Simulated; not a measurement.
Molecular dynamics of LiSi16

input.yaml

```yaml
crystal:
  lattice:
    - [0.0, 5.43, 5.43]
    - [5.43, 0.0, 5.43]
    - [5.43, 5.43, 0.0]
  atoms:
    - { symbol: Si, position: [0.00394454, -0.01663396, 0.0063481] }
    - { symbol: Si, position: [0.12100229, 0.11858543, 0.1418253] }
    - { symbol: Si, position: [-0.0268352, 0.00883177, 0.50924347] }
    - { symbol: Si, position: [0.12111323, 0.11878278, 0.61880534] }
    - { symbol: Si, position: [0.00396197, 0.50637097, 0.00637248] }
    - { symbol: Si, position: [0.15183524, 0.61593141, 0.11636812] }
    - { symbol: Si, position: [0.00387375, 0.50614638, 0.48383882] }
    - { symbol: Si, position: [0.12110286, 0.6413769, 0.6187707] }
    - { symbol: Si, position: [0.49515678, -0.00040707, 0.0056677] }
    - { symbol: Si, position: [0.62979765, 0.11941072, 0.12543762] }
    - { symbol: Si, position: [0.49525371, -0.00039355, 0.49968269] }
    - { symbol: Si, position: [0.60281981, 0.13233968, 0.63253405] }
    - { symbol: Si, position: [0.52218064, 0.49254923, -0.00724741] }
    - { symbol: Si, position: [0.62981295, 0.62536738, 0.12543769] }
    - { symbol: Si, position: [0.49524456, 0.50548759, 0.49967729] }
    - { symbol: Si, position: [0.62973472, 0.62534205, 0.61959461] }
    - { symbol: Li, position: [0.0625011, 0.31230848, 0.81299344] }
magnetization:
  spin_polarized: true
basis:
  ecutwfc: 420.0
kpoints:
  mp_grid: { grid: [2, 2, 2] }
hamiltonian:
  xc: pbesol
  pseudopotentials: { kind: paw, paw: { folder: soft_1 } }
scf:
  occupations: { method: fermi_dirac, width: 0.05 }
  lower_state_search: "off"
md:
  timestep: 1
  n_steps: 170
  ensemble: nvt_langevin
  temperature: 1500.0
  initial_velocities: maxwell_boltzmann
  seed: 61244
  friction: 0.02
```

Run as:

```bash
$ dft run input.yaml --threads 1 --pin off --max-ram 3072MiB --backend cpu --events-out ev --progress --plain --runs-dir out
```

It starts from a relaxed structure.

Output, in part (step lines):

```
md step     0: t =     0.00 fs  T =  1411.8 K  F+E_penalty+E_count = -10144.76530691 eV  E_kin = 3.102240 eV  (10 SCF iters)
md step     1: t =     1.00 fs  T =  1520.8 K  F+E_penalty+E_count = -10144.74984368 eV  E_kin = 3.341753 eV  (6 SCF iters)
md step     2: t =     2.00 fs  T =  1448.0 K  F+E_penalty+E_count = -10144.70302262 eV  E_kin = 3.181847 eV  (6 SCF iters)
md step     3: t =     3.00 fs  T =  1490.3 K  F+E_penalty+E_count = -10144.62649587 eV  E_kin = 3.274707 eV  (6 SCF iters)
md step     4: t =     4.00 fs  T =  1392.7 K  F+E_penalty+E_count = -10144.52498060 eV  E_kin = 3.060265 eV  (6 SCF iters)
md step     5: t =     5.00 fs  T =  1375.0 K  F+E_penalty+E_count = -10144.40207021 eV  E_kin = 3.021458 eV  (6 SCF iters)
md step     6: t =     6.00 fs  T =  1355.3 K  F+E_penalty+E_count = -10144.25567136 eV  E_kin = 2.978257 eV  (6 SCF iters)
md step     7: t =     7.00 fs  T =  1339.7 K  F+E_penalty+E_count = -10144.08745304 eV  E_kin = 2.943879 eV  (6 SCF iters)
[... lines left out ...]
md step   170: t =   170.00 fs  T =  1202.6 K  F+E_penalty+E_count = -10142.26106710 eV  E_kin = 2.642726 eV  (6 SCF iters)
```

The steps, from the saved trajectory:

```tsv
time (fs)	T (K)	potential energy less start (eV)
0.0	1412	0.000
5.0	1375	0.363
10.0	1160	1.253
15.0	989	2.054
20.0	779	2.529
25.0	1030	2.359
30.0	1209	1.967
35.0	1524	1.597
40.0	1328	1.325
45.0	1319	1.489
50.0	1146	2.062
55.0	1048	2.559
60.0	1065	2.820
65.0	1218	2.468
70.0	1189	2.278
75.0	1186	2.532
80.0	1003	2.852
85.0	1192	2.981
90.0	1516	2.879
95.0	1536	2.632
100.0	1567	2.534
105.0	1585	2.802
110.0	1350	3.511
115.0	799	3.956
120.0	1195	3.500
125.0	1318	2.847
130.0	1661	2.449
135.0	1551	2.403
140.0	1621	2.439
145.0	1490	2.578
150.0	1396	2.799
155.0	1446	2.859
160.0	1509	2.801
165.0	1344	2.611
170.0	1203	2.504
```

The run went to its last step. A run of 0.17 ps of so small a system gives no equilibrium averages. Limits of this set-up: coarse k mesh, PAW files made for another functional.

Mean squared displacements from the first frame to the last, about the centre of mass: Si 0.14 Å², Li 1.21 Å².

Last frame:

```xyz
17
Lattice="0.0000 5.4300 5.4300 5.4300 0.0000 5.4300 5.4300 5.4300 0.0000" Properties=species:S:1:pos:R:3
Si 0.283 0.341 0.100
Si 1.680 1.278 1.763
Si 3.072 2.707 0.539
Si 4.464 4.502 1.616
Si 3.070 -0.107 3.009
Si 4.279 1.627 4.139
Si 5.500 3.032 2.997
Si 7.062 3.986 4.156
Si -0.045 2.808 2.669
Si 1.299 4.313 3.670
Si 2.863 5.650 2.431
Si 4.179 6.798 4.022
Si 2.746 2.854 5.200
Si 4.107 4.147 6.528
Si 5.543 5.356 5.274
Si 6.789 6.868 6.539
Li 7.018 4.294 1.459
```

The run took 14 min on 1 thread of Arm Neoverse V2 (shared host), peak memory 0.62 GiB.
